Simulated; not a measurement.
Name a neutral molecule of Al, B, C, Cl, O and H with LUMO energy (PBE0/def2-TZVPP) between -0.75 and -0.45 eV and HOMO–LUMO gap (ωB97M-V/def2-TZVPP) between 11.20 and 11.50 eV (PBE0-D4/def2-TZVP geometry).

`[CH3][Al]([CH3])[O]BCl` (-0.48 eV, 11.46 eV). Other molecules can fit too; these were computed, each in one conformer that needn't be the lowest.

Wall-clock time of a run on this molecule: PBE0-D4/def2-TZVP relaxation, 2.2 min. It ran on one NVIDIA H100 GPU, with 2 threads of AMD EPYC 7R13. Shared host and GPU; development build.
